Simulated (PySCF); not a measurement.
An unknown is described by computed data only.

Formula: C4HClN4.

- NMR, other nuclei: isotropic shieldings of nuclei other than C and H, by class: -59 (1 N), -59 (1 N), -56 (1 N), -50 (1 N), 587 (1 Cl) ppm [GIAO PBE0/pcSseg-1]
- Dipole: 3.11 D [PBE0/pcSseg-1]
- 13C NMR: chemical shifts (computed TMS as zero) by class: 184.3 (1 C), 173.5 (1 C), 159.0 (1 C), 119.5 (1 C) ppm [GIAO PBE0/pcSseg-1]
- Rotational structure: rotational constants A, B, C: 3.069, 0.967, 0.735 GHz [GFN2-xTB]
- 1H NMR: chemical shifts (computed TMS as zero) by class: 9.31 (1 H) ppm [GIAO PBE0/pcSseg-1]

Electronic properties: PySCF, gas phase, density fitting. Levels stand in brackets. Geometry: GFN2-xTB; no solvent, vibrations or thermal averaging. NMR classes are plain means over equivalent atoms (diastereotopic ones count apart unless rotation or inversion swaps them), as if these changed places fast.

Question: Propose a structure and show how it fits.

Answer: Numbering: `[N:1]#[C:2][c:3]1[n:4][cH:5][n:6][c:7]([Cl:8])[n:9]1`. Its formula, C4HClN4, gives 6 degrees of unsaturation: 1 ring and 5 π bonds in the structure found (Kekulé form). 4 carbons fall into 4 classes; from least to most shielded: aromatic C–Cl carbon [C7] (184.3 ppm), aromatic CH next to a ring nitrogen [C5] (173.5 ppm), substituted aromatic carbon [C3] (159.0 ppm), nitrile carbon [C2] (119.5 ppm). The one hydrogen (9.31 ppm): aromatic hydrogen. The other shieldings belong to: -59 ppm, pyridine-type nitrogen [N6]; -59 ppm, pyridine-type nitrogen [N9]; -56 ppm, nitrile nitrogen [N1]; -50 ppm, pyridine-type nitrogen [N4]; 587 ppm, aryl chlorine [Cl8]. The optimised geometry has point group Cs and is an asymmetric top. Structure: `N#Cc1ncnc(Cl)n1`. Computed isomers that give other values at the same levels: `N#Cc1cc(Cl)nnn1` (13C chemical shifts (computed TMS as zero) by class: 171.1 (1 C), 141.2 (1 C), 130.6 (1 C), 120.1 (1 C) ppm). The assignments are read from this structure; whether some other isomer fits the data as well wasn't checked.

Time and hardware: of two timed runs behind this (PBE0/pcSseg-1 NMR shielding; inputs of 10 atoms), the shorter took 22 s of wall time and the longer 73 s, on one thread (processor not recorded).
